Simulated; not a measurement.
Species: Pa III. Configuration: [Xe] 4f13 5d10 5f2 6s2 6p6 7s2 (not the ground configuration). Method: scalar-relativistic Kohn-Sham, LDA (Slater exchange, Perdew-Wang correlation), spin-unpolarised, spherical densities, finite nucleus; Fermi nuclear charge, rms radius 5.6995 fm; computed with a radial shooting solver on a logarithmic mesh with Libxc functionals.

Radial electron density D(r) = 4 pi r^2 rho(r):

r (bohr)   D(r) (e/bohr)
0.0007543          14.21
0.00103            21.60
0.001408           32.19
0.001923           46.70
0.002627           65.39
0.003589           87.27
0.004943           109.8
0.006753           126.1
0.009226           130.8
0.0126             123.3
0.01722            115.3
0.02352            126.6
0.03214            159.6
0.0439             178.2
0.05998            155.6
0.08194            142.9
0.1119             169.2
0.1529             145.2
0.2106             102.5
0.2877             120.4
0.3931             87.29
0.537              44.13
0.7336             36.05
1.002              21.06
1.369              11.56
1.871              6.157
2.555              2.315
3.491             0.9619
4.769             0.2603
6.516            0.02122
8.901          0.0003424

D(r) has 4 maxima, at r = 0.00879, 0.0429, 0.119, 0.297 bohr, and minima at 0.0176, 0.0756, 0.212 bohr, inside which lie 1.85, 10.82, 30.05 electrons.

Time and hardware: the calculation behind this needed 0.16 s on one thread of Arm Neoverse V2. The host was shared with other jobs.
